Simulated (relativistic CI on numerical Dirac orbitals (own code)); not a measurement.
Line list: Forbidden lines, Rf⁸¹⁺

These numbers are calculated, not measured: Dirac-Coulomb-Breit CI, separate exchange-only KLI orbitals for each configuration, model QED, unscaled Slater integrals (own radial code, finite nucleus).

Configurations in the expansion (outside the closed core [Ne]): 3s²3p⁶3d⁵, 3s²3p⁵3d⁶, 3s²3p⁴3d⁷, 3s3p⁶3d⁶, 3p⁶3d⁷, 3s3p⁵3d⁷, 3s²3p⁶3d⁴4s, 3s²3p⁶3d⁴4p, 3s²3p⁴3d⁶4s, 3s²3p⁶3d⁴4d, 3s²3p⁵3d⁵4s, 3s²3p⁶3d⁴4f, 3s²3p⁴3d⁶4p, 3s²3p⁵3d⁵4p, 3s²3p⁶3d³4s², 3s3p⁵3d⁶4s, 3s²3p⁶3d³4s4p, 3s3p⁵3d⁶4p, 3s²3p⁶3d⁴5s, 3s²3p⁵3d⁴4s², 3p⁶3d⁶4s, 3p⁶3d⁵4s². Levels of other configurations are missing.

```csv
λ vac (Å),Lower,Upper,Type,A (s⁻¹),E lower (eV),E upper (eV)
32.992,3s²3p⁶3d⁵ ⁶S5/2 [2],3s²3p⁶3d⁵ ⁴P3/2 [17],M1,1.90e+08,333.46,709.26
33.037,3s²3p⁶3d⁵ ²F7/2 [8],3s²3p⁶3d⁵ ²G9/2 [25],M1,1.21e+08,373.50,748.79
33.679,3s²3p⁶3d⁵ ²H11/2 [3],3s²3p⁶3d⁵ ²H9/2 [19],M1,9.75e+07,348.25,716.38
33.750,3s²3p⁶3d⁵ ⁴G11/2 [12],3s²3p⁶3d⁵ ²H11/2 [38],M1,3.57e+08,692.30,1059.65
33.901,3s²3p⁶3d⁵ ⁴D7/2 [13],3s²3p⁶3d⁵ ²F7/2 [39],M1,2.23e+08,694.50,1060.22
33.971,3s²3p⁶3d⁵ ⁶S5/2 [11],3s²3p⁶3d⁵ ⁴P5/2 [37],M1,9.10e+08,681.10,1046.07
34.078,3s²3p⁶3d⁵ ⁴G9/2 [14],3s²3p⁶3d⁵ ²F7/2 [39],M1,2.88e+08,696.39,1060.22
34.341,3s²3p⁶3d⁵ ⁶S5/2 [2],3s²3p⁶3d⁵ ⁴D7/2 [13],M1,1.38e+08,333.46,694.50
34.381,3s²3p⁶3d⁵ ⁴G7/2 [4],3s²3p⁶3d⁵ ²F5/2 [18],M1,1.75e+08,348.94,709.56
34.758,3s²3p⁶3d⁵ ²G9/2 [6],3s²3p⁶3d⁵ ²H9/2 [19],M1,2.88e+08,359.67,716.38
34.894,3s²3p⁶3d⁵ ⁴D3/2 [5],3s²3p⁶3d⁵ ⁴P3/2 [17],M1,4.17e+08,353.94,709.26
35.030,3s²3p⁶3d⁵ ²D5/2 [1],3s²3p⁶3d⁵ ⁴D3/2 [5],M1,4.50e+08,0.00,353.94
35.471,3s²3p⁶3d⁵ ²H11/2 [3],3s²3p⁶3d⁵ ²I13/2 [15],M1,6.84e+07,348.25,697.78
35.531,3s²3p⁶3d⁵ ²D5/2 [1],3s²3p⁶3d⁵ ⁴G7/2 [4],M1,2.15e+08,0.00,348.94
35.613,3s²3p⁶3d⁵ ²H11/2 [3],3s²3p⁶3d⁵ ⁴G9/2 [14],M1,1.25e+08,348.25,696.39
35.664,3s²3p⁶3d⁵ ⁶S5/2 [2],3s²3p⁶3d⁵ ⁶S5/2 [11],M1,8.38e+08,333.46,681.10
35.684,3s²3p⁶3d⁵ ⁴G7/2 [4],3s²3p⁶3d⁵ ⁴G9/2 [14],M1,1.99e+08,348.94,696.39
35.880,3s²3p⁶3d⁵ ⁴G7/2 [4],3s²3p⁶3d⁵ ⁴D7/2 [13],M1,1.96e+08,348.94,694.50
36.037,3s²3p⁶3d⁵ ²H11/2 [3],3s²3p⁶3d⁵ ⁴G11/2 [12],M1,3.16e+08,348.25,692.30
37.181,3s²3p⁶3d⁵ ²D5/2 [1],3s²3p⁶3d⁵ ⁶S5/2 [2],M1,5.29e+08,0.00,333.46
```

Terms are leading LS components. Brackets give the number of a level in order of energy, since labels repeat. The list gives strong lines, with weight on those to low levels, among the lowest 400 of 9898 levels, so that lines to higher ones, which can be the strongest, are missing. Levels whose partners in the same complex of configurations lie outside the list can be far off, and so can their lines. Rates are taken at the computed energies, electric ones in the length gauge.

At this charge energies of transitions that change n are usually good to better than 1 %, and those within a shell (Δn = 0) to a few per cent.

LS names give the leading component of a level, which can be under half, so a name can repeat, a term be missing and a line seem to break the LS rules.

Time and hardware: the calculation behind this took 22 s of wall time on one thread (processor not recorded).
